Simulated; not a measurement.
`OC1(F)NB1[SiH3]` + `[BH2][Zn][F]` → `[F][Zn][BH][SiH3]` + `OC1(F)BN1`  (formal exchange of groups at the Si–B bond)

Isolated molecules relaxed with PBE0-D4/def2-TZVP; ΔE leaves out vibrations. CBS: MP2 limit from def2 TZ/QZ plus the TZ coupled-cluster correction, frozen cores. Functionals use def2-TZVPP. HSE06 is defined as in plane-wave codes. Scalar relativity is left out up to krypton. One conformer a species, not always the lowest.

Problem. Is it downhill or uphill in electronic energy at CCSD(T)/CBS, and by how much? (Best estimate.)

Solution. The program gave: Uphill: ΔE = +7.4 kJ/mol.

Problem. What do these levels give: LDA (SPW92), revPBE-D4, r2SCAN0-D4, PBE-QIDH, PBE, revPBE, HSE06, MP2/def2-SVP, CCSD/def2-SVP, CCSD(T)/def2-SVP, SCS-MP2/def2-TZVPP, CCSD/CBS(def2)? (Estimate.)

Solution. Computed: LDA (SPW92) 1.6, revPBE-D4 5.7, r2SCAN0-D4 6.9, PBE-QIDH 8.1, PBE 4.4, revPBE 5.6, HSE06 5.9, MP2/def2-SVP 11.3, CCSD/def2-SVP 10.0, CCSD(T)/def2-SVP 10.2, SCS-MP2/def2-TZVPP 11.9, CCSD/CBS(def2) 7.5 kJ/mol.

Largest T1 diagnostic among the species: 0.016.

Leaving LDA and LC-ωPBE aside and taking each functional with its dispersion term where it has one, the values, not all of them listed here, spread over 4.3 kJ/mol, from PBE-D4 to CAM-B3LYP-D4.

Wall times of runs on species here (5 to 11 atoms): revPBE-D4/def2-TZVPP single point (4 runs), 1.2 to 3 s each; CCSD(T)/def2-TZVPP single point (2 runs), 74 s to 3.2 min each. They ran on 2 to 4 threads of various AMD EPYC and Arm Neoverse processors. The hosts were shared, and the program was a development build.
